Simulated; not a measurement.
Computed with PBE0/cc-pVTZ // PBE0-D3(BJ)/def2-TZVP.

Input:
```yaml
crystal:
  periodic: [false, false, false]
  atoms:
    - { symbol: B, position_ang: [-0.841438, 0.014346, 0.008927] }
    - { symbol: Si, position_ang: [0.893445, -0.62952, -0.56307] }
    - { symbol: Cl, position_ang: [2.603055, 0.209149, 0.199771] }
    - { symbol: H, position_ang: [-0.842073, 0.90154, 0.808217] }
    - { symbol: H, position_ang: [-1.81299, -0.495514, -0.453845] }
basis:
  gaussian: { orbitals: cc-pVTZ }
hamiltonian:
  xc: pbe0
magnetization:
  spin_polarized: true
  initial_magnetization: 2
```

Output:

```
WARN dft: RAYON_NUM_THREADS=2 ignored (pool sized by the plan → 2); use --threads N
Functional definition: PBE0
915 factors; their error is unknown
mean field evaluation 1: about -21096.5868 eV, gradient 2.1e1 eV
mean field evaluation 2: about -21093.9549 eV, gradient 2.7e1 eV
mean field evaluation 4: about -21100.0806 eV, gradient 1.3e0 eV
mean field evaluation 8: about -21100.0922 eV, gradient 7.5e-2 eV
mean field evaluation 16: about -21100.1963 eV, gradient 2.3e-4 eV
mean field -21100.19630389 eV, -775.4179119411 hartree, gradient 3.9e-5 eV, S^2 2.004614; 0 other end points of the search recorded, 0 dependent functions left out
reference -21100.19633253 eV, -775.4179129937 hartree; 20, 18 occupied and 106, 108 virtual orbitals, 915 factors
Total energy: -21100.19633253 eV, -775.4179129937 hartree
```
